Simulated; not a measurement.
The gradient vanishes at this geometry of CH2S (point group Cs).

```xyz
4

C     -0.1444    -0.0114    -0.0752
S      1.4723    -0.2516     0.2913
H     -0.4248     0.7381    -0.8053
H     -0.8904    -0.6977     0.3071
```
Charge 0, spin multiplicity 3.

A frequency calculation with PBE0/def2-TZVP, unrestricted as run follows. What does it show?

Minimum. Harmonic wavenumbers (cm⁻¹): 128, 746, 890, 1340, 3150, 3264. At this level the state lies 150.8 kJ/mol above the end found at multiplicity 1. At this point <S²> = 2.01.
